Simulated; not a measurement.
Consider the formal exchange of groups at the Si–C bond: `C[SiH](Cl)C#C[Si](F)(F)Cl` + BH₃ → `B[SiH](C)Cl` + `C#C[Si](F)(F)Cl`.

Calculated with an electronic-structure code (gas phase, PBE0-D4/def2-TZVP geometries, no zero-point term in ΔE). CBS: MP2 limit from def2 TZ/QZ plus the TZ coupled-cluster correction, frozen cores. This one scheme is used for every species. Functionals use def2-TZVPP. B3LYP here is the variant with VWN-RPA as its local correlation; programs differ in this. HSE06 is defined as in plane-wave codes.

| level | ΔE (kcal/mol) | difference from CCSD(T)/CBS |
| --- | --- | --- |
| PBE-D4 | 11.5 | -2.7 |
| revPBE-D4 | 12.1 | -2.1 |
| BLYP-D4 | 13.7 | -0.5 |
| r2SCAN-D4 | 13.6 | -0.6 |
| PBE0-D4 | 12.5 | -1.7 |
| B3LYP-D4 | 14.3 | 0.1 |
| r2SCANh-D4 | 13.7 | -0.5 |
| r2SCAN0-D4 | 13.9 | -0.3 |
| HSE06-D4 | 12.6 | -1.6 |
| BHLYP-D4 | 15.3 | 1.1 |
| CAM-B3LYP-D4 | 14.4 | 0.2 |
| ωB97X-V | 13.5 | -0.7 |
| ωB97M-V | 14.3 | 0.1 |
| B2PLYP | 14.9 | 0.7 |
| PBE-QIDH | 14.3 | 0.1 |
| PBE | 10.8 | -3.4 |
| revPBE | 11.1 | -3.1 |
| BLYP | 12.7 | -1.5 |
| r2SCAN | 13.3 | -0.9 |
| PBE0 | 11.9 | -2.3 |
| r2SCANh | 13.4 | -0.8 |
| r2SCAN0 | 13.5 | -0.7 |
| HSE06 | 11.9 | -2.3 |
| BHLYP | 14.6 | 0.4 |
| CAM-B3LYP | 13.7 | -0.5 |
| LC-ωPBE | 12.2 | -2.0 |
| HF/def2-SVP | 15.0 | 0.8 |
| MP2/def2-SVP | 15.8 | 1.6 |
| CCSD/def2-SVP | 13.4 | -0.8 |
| CCSD(T)/def2-SVP | 13.6 | -0.6 |
| HF/def2-TZVPP | 16.0 | 1.8 |
| SCS-MP2/def2-TZVPP | 16.8 | 2.6 |
| CCSD/def2-TZVPP | 14.3 | 0.1 |
| CCSD(T)/def2-TZVPP | 14.5 | 0.3 |
| HF/def2-QZVPP | 16.1 | 1.9 |
| MP2/def2-QZVPP | 16.8 | 2.6 |
| SCS-MP2/def2-QZVPP | 16.6 | 2.4 |
| HF/CBS(def2) | 16.1 | 1.9 |
| MP2/CBS(def2) | 16.6 | 2.4 |
| CCSD/CBS(def2) | 14.0 | -0.2 |
| CCSD(T)/CBS | 14.2 | 0 |

Largest T1 diagnostic among the species: 0.012.

Leaving LDA and LC-ωPBE aside and taking each functional with its dispersion term where it has one, the values spread over 3.9 kcal/mol, from PBE-D4 to BHLYP-D4. LDA lies −0.7 kcal/mol from PBE without D4. The D4 term adds +0.9 kcal/mol with B3LYP and +0.6 kcal/mol with PBE0; it sums over pairs of atoms, weighted by their polarisabilities, and B3LYP, whose exchange is more repulsive, gets the larger term.

CCSD(T)/CBS has its own doubt, a few kJ/mol and more with outer-core shells, so smaller differences from it don't rank the levels.

Wall-clock times of runs on species here (4 to 13 atoms): HSE06-D4/def2-TZVPP single point, 0.45 s on 2 threads; CAM-B3LYP-D4/def2-TZVPP single point (4 runs), 0.65 to 6 s each on 2 to 4 threads, plus one NVIDIA H100 GPU for one of the runs; B97M-V/def2-TZVPP single point (4 runs), 1.1 to 12 s each on 2 to 4 threads, plus one NVIDIA H100 GPU for one of the runs; PBE0-D4/def2-TZVP vibrational analysis (4 runs), 3.5 s to 2.7 min each on 2 to 4 threads, plus one NVIDIA H100 GPU for one of the runs. The processor was Arm Neoverse V2 (where recorded). Some hosts and some GPUs were shared, and the program was a development build.
